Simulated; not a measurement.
A set of 12 reactions (redistribution), with CCSD(T)/CBS values in kJ/mol:

```tsv
reaction	ΔE
`[SiH3][SiH2][SiH2][SiH2][SiH2][SiH3]` + `N[SiH2][GeH3]` → `[SiH3][SiH2][SiH2][SiH2][GeH3]` + `N[SiH2][SiH2][SiH3]`	2.6
`B[SiH2][SiH](N)F` + `FC1C[SiH2][SiH2]1` → `N[SiH](F)[SiH2]F` + `BC1C[SiH2][SiH2]1`	-234.9
`C[CH2][Al]([CH3])[F]` + `BBC(C)=O` → `C[C](=O)[Al]([CH3])[F]` + `BBCC`	21.1
`C[CH2][Sn][Br]` + `[OH][AlH][I]` → `[OH][Sn][Br]` + `C[CH2][AlH][I]`	51.0
`C[O][Ge]([OH])([O]C)[O]C` + `C1[SiH2][SiH2]1` → `C[O][GeH]([OH])[O]C` + `COC1[SiH2][SiH2]1`	144.9
`[CH3][Sn]([CH3])([CH3])[CH3]` + `CC[N](CC)[Zr]([OH])([Cl])[O]C` → `CC[N](CC)[Sn]([CH3])([CH3])[CH3]` + `C[O][Zr]([CH3])([OH])[Cl]`	102.5
`[Br][Mg][Br]` + `C[O][Ga]([OH])[Cl]` → `[Cl][Mg][Br]` + `C[O][Ga]([OH])[Br]`	-3.7
`[OH][GeH2][I]` + `C=C(Br)BC` → `[OH][GeH2][Br]` + `C=C(I)BC`	-9.5
`C[Si](N)(S)Cl` + `O[CH2][Zn][F]` → `C[Si](N)(O)Cl` + `[F][Zn][CH2]S`	-109.3
`C=C(O)B(O)O` + `B[Te]C` → `C[Te]B(O)O` + `BC(=C)O`	43.5
`OC[SiH](S)Cl` + `F/C=C/[SiH3]` → `OC[SiH2]Cl` + `F/C(S)=C\[SiH3]`	110.6
`C=C[Si](O)(O)O` + `CB(F)[SiH3]` → `C=C[Si](O)(O)F` + `CB(O)[SiH3]`	-43.4
```

Computed with an electronic-structure code on PBE0-D4/def2-TZVP structures; ΔE is electronic, products minus reactants. CBS: MP2 limit from def2 TZ/QZ plus the TZ coupled-cluster correction, frozen cores. Double bonds are as drawn, so ΔE can hold a change between cis and trans. Functionals use def2-TZVPP. B3LYP here is the variant with VWN-RPA as its local correlation; programs differ in this. Elements past krypton have def2 core potentials. For Br, Ga, Ge, I, Mg, Sn, Te, Zr outer-core shells are correlated without core-valence functions, which leaves a few kJ/mol of doubt a bond. Scalar relativity is left out up to krypton. One conformer a species, not always the lowest. Close contacts that the SMILES don't draw, and that count in the energies: H···Zr 2.60 Å in `CC[N](CC)[Zr]([OH])([Cl])[O]C`.

Q: Give the mean, mean absolute and largest difference (level minus CCSD(T)/CBS, kJ/mol) for: PBE-D4, r2SCAN-D4, PBE0-D4, B3LYP-D4, ωB97M-V, B2PLYP, PBE, r2SCAN, PBE0, B3LYP, HF/def2-TZVPP, MP2/def2-TZVPP, MP2/def2-QZVPP, CCSD/CBS(def2). (Estimate.)

A: Computed: 
```csv
level,mean,mean absolute,largest
PBE-D4,1.6,9.0,22.9
r2SCAN-D4,2.0,5.3,12.7
PBE0-D4,1.9,5.4,13.6
B3LYP-D4,1.3,5.3,16.8
ωB97M-V,0.3,2.4,-5.1
B2PLYP,0.8,3.4,8.7
PBE,1.2,10.0,24.9
r2SCAN,1.8,5.6,13.1
PBE0,1.5,6.2,15.1
B3LYP,0.7,6.6,20.0
HF/def2-TZVPP,2.8,7.8,19.5
MP2/def2-TZVPP,0.4,4.3,-18.2
MP2/def2-QZVPP,-1.0,4.2,-22.9
CCSD/CBS(def2),0.2,1.4,2.4
```

The largest T1 diagnostic in the set is 0.019, for `BBC(C)=O` (customary mark 0.02).

CCSD(T)/CBS is a level of theory with its own doubt, and the functionals carry their triple-zeta basis error, so these figures describe this set and don't rank the functionals.

Wall-clock times of runs on species here (3 to 28 atoms): PBE-D4/def2-TZVPP single point (48 runs), 0.95 to 13 s each on 2 to 6 threads, plus one NVIDIA H100 GPU for 8 of the runs; r2SCAN-D4/def2-TZVPP single point (48 runs), 1.8 to 18 s each on 2 to 6 threads, plus one NVIDIA H100 GPU for 8 of the runs; MP2/def2-QZVPP single point (46 runs), 4 to 78 s each on 2 to 6 threads, plus one NVIDIA H100 GPU for 10 of the runs; PBE0-D4/def2-TZVP vibrational analysis (31 runs), 9.5 s to 9.2 min each on 2 to 4 threads, plus one NVIDIA H100 GPU for one of the runs. They ran on various AMD EPYC, Arm Neoverse and Intel Xeon processors (where recorded). Some hosts and some GPUs were shared with other jobs. The program was a development build.
